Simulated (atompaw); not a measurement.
**How hard is this Ra PAW (atompaw) potential?**

* Element: Ra
* Generator: atompaw 4.2.0.5
* Type: PAW
* Functional: PBE
* Relativity: scalar-relativistic
* Frozen core: [Xe] 4f14 5d10
* Valence charge: 10
* Reference configuration: 6s2 6p6 6d0 7s2 7p0
* Partial waves: 6s (bound); 7s (bound); 6p (bound); 7p (bound, empty); 6d (bound, empty); 6d channel at 0.78 Ry
* Local potential: ultrasoft scheme with l = 3 at -0.5 Ry, radius 2.15 bohr
* Core correction: smooth core density matched at 2.20 bohr
* Augmentation charge: sinc compensation charge, radius 2.55 bohr; PAW radius 3.00 bohr; waves and projectors: bloechl

The pseudo-atom Hamiltonian at the reference potential is diagonalised in spherical Bessel functions j_l(qr) that vanish at 20 bohr, with q² up to the cutoff. All-electron valence levels (Ry): 6s -2.5699, 7s -0.2412, 6p -1.2186, 7p -0.0741, 6d -0.0964.

Q: How do the lowest levels (Ry) of each channel move with the cutoff, and are there ghosts?

A:

```csv
cutoff (Ry),s #1,s #2,s #3,p #1,p #2,p #3,d #1,d #2,f #1,Σ f·Δε (mRy)
8,-2.3112,-0.2464,0.0014,-0.8776,-0.0612,0.0586,-0.0924,0.0491,0.0830,2573.8
12,-2.4948,-0.2468,0.0014,-1.0856,-0.0697,0.0546,-0.0950,0.0485,0.0828,959.5
15,-2.5242,-0.2485,0.0011,-1.1560,-0.0719,0.0536,-0.0957,0.0484,0.0827,481.5
21,-2.5537,-1.1795,-0.2404,-1.1975,-0.0733,0.0530,-0.0963,0.0483,0.0825,160.1
30,-2.5656,-1.8162,-0.2411,-1.2154,-0.0739,0.0527,-0.0964,0.0482,0.0824,27.7
40,-2.5696,-1.9919,-0.2412,-1.2181,-0.0740,0.0527,-0.0964,0.0482,0.0824,3.2
45,-2.5698,-2.0051,-0.2412,-1.2185,-0.0740,0.0527,-0.0964,0.0482,0.0824,0.8
55,-2.5699,-2.0142,-0.2412,-1.2186,-0.0740,0.0526,-0.0964,0.0482,0.0824,0.1
400,-2.5699,-2.0154,-0.2412,-1.2186,-0.0740,0.0526,-0.0964,0.0482,0.0824,0.0
```

Result: ghost state, extra bound levels that the all-electron valence spectrum of the same l lacks: s at -27.4 eV (a true bound ghost makes a file unfit for plane-wave use); 10 mRy is reached at 35 Ry and 1 mRy at 45 Ry.

Timing: the atompaw run behind this took 9.1 s on one thread (processor not recorded).
